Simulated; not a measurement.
## Ligand exchange: SnH3F + C2H9NSi → SnH3(NH2) + C2H7FSi

Species: SnH3F `[F][SnH3]`, singlet; C2H9NSi `CC[SiH2]N`, singlet; SnH3(NH2), singlet; C2H7FSi `CC[SiH2]F`, singlet. The partners trade F for NH2: Sn–F and Si–NH2 bonds give way to Sn–NH2 and Si–F.

Shapes, held fixed at every level: PBE0-D4/def2-TZVP. Flexible molecules stand in one conformer, not always the lowest. Programs: an electronic-structure code. The zero-point and thermal change to 298 K, harmonic and unscaled (PBE0-D4/def2-TZVP), is +0.4 kJ/mol.

```json
{"level": "r2SCAN-D4/def2-TZVPP", "kind": "meta-GGA", "ΔH(298 K) (kJ/mol)": "-21.3", "less CCSD(T)/def2-TZVPP": "+10.0", "core time (sum over the molecules)": "33 s"}
{"level": "B3LYP-D4/def2-TZVPP", "kind": "global hybrid", "ΔH(298 K) (kJ/mol)": "-21.4", "less CCSD(T)/def2-TZVPP": "+9.9", "core time (sum over the molecules)": "31 s"}
{"level": "BHLYP-D4/def2-TZVPP", "kind": "global hybrid", "ΔH(298 K) (kJ/mol)": "-23.7", "less CCSD(T)/def2-TZVPP": "+7.6", "core time (sum over the molecules)": "21 s"}
{"level": "PBE0-D4/def2-TZVPP", "kind": "global hybrid", "ΔH(298 K) (kJ/mol)": "-21.5", "less CCSD(T)/def2-TZVPP": "+9.8", "core time (sum over the molecules)": "20 s"}
{"level": "B2PLYP/def2-TZVPP", "kind": "double hybrid", "ΔH(298 K) (kJ/mol)": "-25.6", "less CCSD(T)/def2-TZVPP": "+5.7", "core time (sum over the molecules)": "40 s"}
{"level": "MP2/def2-TZVPP", "kind": "perturbation theory", "ΔH(298 K) (kJ/mol)": "-32.8", "less CCSD(T)/def2-TZVPP": "-1.5", "core time (sum over the molecules)": "–"}
{"level": "CCSD(T)/def2-TZVPP", "kind": "coupled cluster or CI", "ΔH(298 K) (kJ/mol)": "-31.3", "less CCSD(T)/def2-TZVPP": "0.0", "core time (sum over the molecules)": "7.2 min"}
```

The highest level, CCSD(T)/def2-TZVPP, gives ΔH(298 K) = -31.3 kJ/mol; the levels span -32.8 to -21.3. The column of differences is taken from that level and isn't an error. No measured value is set beside it here. For atoms past krypton def2 sets carry core potentials with scalar relativity. Correlated rows may include outer-core shells of Sn, which these sets cover unevenly. Core time is wall time times threads, on shared x86 and Arm servers, and rough.

Time and hardware: 28 timed runs behind this (inputs of 5 to 13 atoms) took 0.85 s to 2.2 min of wall time each (median 4 s), on 2 to 4 threads of AMD EPYC 7R13 or Arm Neoverse V1 (where recorded), plus one NVIDIA H100 GPU for 2 of the runs. Of these: PBE0-D4/def2-TZVPP single point (4 runs), 0.85 to 3 s each on 2 to 4 threads; PBE0-D4/def2-TZVP vibrational analysis (4 runs), 22 s to 2.2 min each on 2 to 4 threads, plus one NVIDIA H100 GPU for one of the runs. This isn't a like-for-like benchmark. Some hosts and some GPUs were shared, so the times are rough. The program was a development build.
